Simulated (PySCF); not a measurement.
## The 34-electron isoelectronic series, non-relativistic

Calculated with PySCF 2.14 from differences of total energies of unrestricted determinants, without spin-orbit coupling. Each ion has its own even-tempered basis scaled to its charge (19s13p9d5f5g for the first); frozen: [Ne]. Ionisation energies in eV, correlation energies of the ion in mhartree.

| ion | configuration | UHF | LDA | PBE | PBE0 | r2SCAN | MP2 (outer shells) | E_corr MP2 | NIST (with spin-orbit, Breit and QED) |
| --- | --- | --- | --- | --- | --- | --- | --- | --- | --- |
| Ag¹³⁺ | [Ar] 3d10 4s2 4p4 (3P) | 317.11 | 319.48 | 318.95 | 318.90 | 318.96 | 318.32 | n/a | 321 ± 3 (t) |
| Yb³⁶⁺ | [Ar] 3d10 4s2 4p4 (3P) | 1593.9 | 1597.6 | 1596.9 | 1596.6 | 1596.3 | 1595.3 | -1153.3 | 1618 ± 5 (t) |
| Lu³⁷⁺ | [Ar] 3d10 4s2 4p4 (3P) | 1669.9 | 1673.6 | 1672.9 | 1672.6 | 1672.3 | 1671.3 | n/a | 1696 ± 4 (t) |
| Hf³⁸⁺ | [Ar] 3d10 4s2 4p4 (3P) | 1747.6 | 1751.4 | 1750.7 | 1750.4 | 1750.1 | 1749.1 | -1155.5 | 1776 ± 4 (t) |
| W⁴⁰⁺ | [Ar] 3d10 4s2 4p4 (3P) | 1908.3 | 1912.2 | 1911.5 | 1911.1 | 1910.8 | 1909.8 | -1161.0 | 1940.6 ± 2 (s) |
| Os⁴²⁺ | [Ar] 3d10 4s2 4p4 (3P) | 2075.8 | 2079.8 | 2079.1 | 2078.7 | 2078.3 | 2077.3 | -1163.8 | 2112 ± 4 (t) |
| Pt⁴⁴⁺ | [Ar] 3d10 4s2 4p4 (3P) | 2250.1 | 2254.2 | 2253.4 | 2253.1 | 2252.6 | 2251.6 | -1169.0 | 2291 ± 4 (t) |
| Pb⁴⁸⁺ | [Ar] 3d10 4s2 4p4 (3P) | 2619.3 | 2623.6 | 2622.8 | 2622.4 | 2621.9 | 2620.8 | -1175.6 | 2671 ± 4 (t) |
| Po⁵⁰⁺ | [Ar] 3d10 4s2 4p4 (3P) | 2814.2 | 2818.6 | 2817.8 | 2817.4 | 2816.9 | 2815.7 | -1179.5 | 2873 ± 4 (t) |

**Question.** Interpolate the row of Hg⁴⁶⁺.

**Answer.** configuration [Ar] 3d10 4s2 4p4 (3P); UHF 2431.4; LDA 2435.6; PBE 2434.8; PBE0 2434.4; r2SCAN 2433.9; MP2 (outer shells) 2432.8; E_corr MP2 -1172.0; NIST (with spin-orbit, Breit and QED) 2478 ± 4 (t).

Each ion has its own basis, so a series isn't perfectly smooth.

NIST values marked (s) are semi-empirical, (t) theoretical. Open shells are high-spin determinants of the terms that Hund's rules give; for the heavier ions, far from LS coupling, these are not the ground levels.

All relativistic terms are absent from the calculated values; where these lie close to NIST, scalar and spin-orbit shifts of opposite sign can cancel.
